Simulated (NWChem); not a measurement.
Al2H2F4; SMILES of its parts [F][AlH][F].[F][AlH][F]

```xyz
8

Al     0.0000     1.2783     0.0000
Al     0.0000    -1.2783     0.0000
H      0.0000     0.0000     1.1739
F      1.4439     2.0686     0.0000
F     -1.4439     2.0686     0.0000
H      0.0000     0.0000    -1.1739
F      1.4439    -2.0686     0.0000
F     -1.4439    -2.0686     0.0000
```
Atoms are numbered in this order, from 1.

Results from NWChem. Structure relaxed at the B3LYP/6-31G* (spherical d) level. Atomic charges in e: unrestrained fits to the electrostatic potential beside Mulliken populations; buried atoms are poorly determined by the fit.

Predict the results for B3LYP/def2-SVP. Quantities: ESP Al1; Mulliken Al1; ESP Al2; Mulliken Al2; ESP F4; Mulliken F4; ESP F5; Mulliken F5; ESP F7; Mulliken F7; relative RMS misfit of the potential (%).


```json
{
 "ESP Al1": "1.07",
 "Mulliken Al1": "0.96",
 "ESP Al2": "1.07",
 "Mulliken Al2": "0.96",
 "ESP F4": "-0.43",
 "Mulliken F4": "-0.37",
 "ESP F5": "-0.43",
 "Mulliken F5": "-0.37",
 "ESP F7": "-0.43",
 "Mulliken F7": "-0.37",
 "relative RMS misfit of the potential (%)": "19"
}
```
